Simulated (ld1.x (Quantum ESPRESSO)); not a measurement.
## Scattering properties, TM potential for Zr (Z = 40)

```json
{"Element": "zirconium", "Generator": "ld1.x (Quantum ESPRESSO) 7.5", "Type": "norm-conserving Troullier–Martins (Kleinman–Bylander form)", "Functional": "PBE", "Relativity": "fully relativistic", "Frozen core": "[Ar] 3d10", "Valence charge": "12", "Reference configuration": "4s2 4p6 4d2.5 5s1.5 5p0", "Partial waves": "4s (bound): rc 1.50 bohr; 4p (bound): rc 2.05 bohr; 4d (bound): rc 2.75 bohr", "Local potential": "all-electron potential smoothed inside 1.60 bohr (lloc = -2)", "Core correction": "none"}
```

Open shells are filled in proportion to 2j + 1 (rel_dist='average').

Occupied shells without a wave of their own: 5s. They enter only through the test configuration that unscreens the potential.

The phase is arctan(r·u′/u) with u = r·R(r), unwrapped; energies in Ry, scanned from -6 to 5 Ry. A pole is an energy at which the radial function vanishes at the test radius. The pseudo phase is shifted by a multiple of π to meet the all-electron one at the reference energy, and phase errors are pseudo minus all-electron; the curves can meet again beyond the range given. Levels narrower than the energy grid can be missing from the lists of poles.

```tsv
channel	radius (bohr)	reference energy (Ry)	poles, all-electron	poles, pseudo	unbroken range about the reference energy with phases within 0.05 rad	phase error 1 Ry above the reference energy (rad)
s	2.98	-3.92	-3.90, 1.87	-3.90, 1.99	below -0.4	+0.000
p1/2	2.98	-2.40	-2.33, 2.81	-2.33, 2.47	below 0.0	-0.002
p3/2	2.98	-2.27	-2.19, 2.93	-2.19, 3.57	below -0.1	+0.005
d3/2	2.98	-0.22	0.22, 4.80	0.23	below 1.7	+0.004
d5/2	2.98	-0.21	0.24, 4.83	0.24	below 1.7	+0.004
```

Phases in the p1/2 channel:

| E (Ry) | all-electron | pseudo |
| --- | --- | --- |
| -6.00 | 1.426 | 1.426 |
| -5.74 | 1.422 | 1.422 |
| -5.48 | 1.418 | 1.418 |
| -5.22 | 1.413 | 1.413 |
| -4.96 | 1.408 | 1.408 |
| -4.70 | 1.403 | 1.403 |
| -4.44 | 1.397 | 1.397 |
| -4.18 | 1.389 | 1.389 |
| -3.92 | 1.381 | 1.381 |
| -3.66 | 1.371 | 1.371 |
| -3.40 | 1.358 | 1.358 |
| -3.14 | 1.340 | 1.339 |
| -2.88 | 1.308 | 1.308 |
| -2.62 | 1.207 | 1.206 |
| -2.36 | -1.509 | -1.509 |
| -2.10 | -1.734 | -1.735 |
| -1.84 | -1.783 | -1.784 |
| -1.58 | -1.817 | -1.818 |
| -1.32 | -1.849 | -1.852 |
| -1.06 | -1.887 | -1.891 |
| -0.80 | -1.936 | -1.942 |
| -0.54 | -2.003 | -2.014 |
| -0.28 | -2.106 | -2.127 |
| -0.02 | -2.280 | -2.328 |
| 0.24 | -2.613 | -2.732 |
| 0.50 | -3.221 | -3.427 |
| 0.76 | -3.850 | -4.007 |
| 1.02 | -4.205 | -4.300 |
| 1.28 | -4.390 | -4.454 |
| 1.54 | -4.497 | -4.547 |
| 1.80 | -4.568 | -4.609 |
| 2.06 | -4.618 | -4.656 |
| 2.32 | -4.657 | -4.693 |
| 2.58 | -4.688 | -4.725 |
| 2.84 | -4.715 | -4.754 |
| 3.10 | -4.739 | -4.782 |
| 3.36 | -4.762 | -4.812 |
| 3.62 | -4.785 | -4.844 |
| 3.88 | -4.809 | -4.883 |
| 4.14 | -4.834 | -4.934 |
| 4.40 | -4.864 | -5.008 |
| 4.66 | -4.901 | -5.128 |
| 4.92 | -4.948 | -5.367 |

The run behind this needed 2.1 s (wall time) on one thread (processor not recorded).
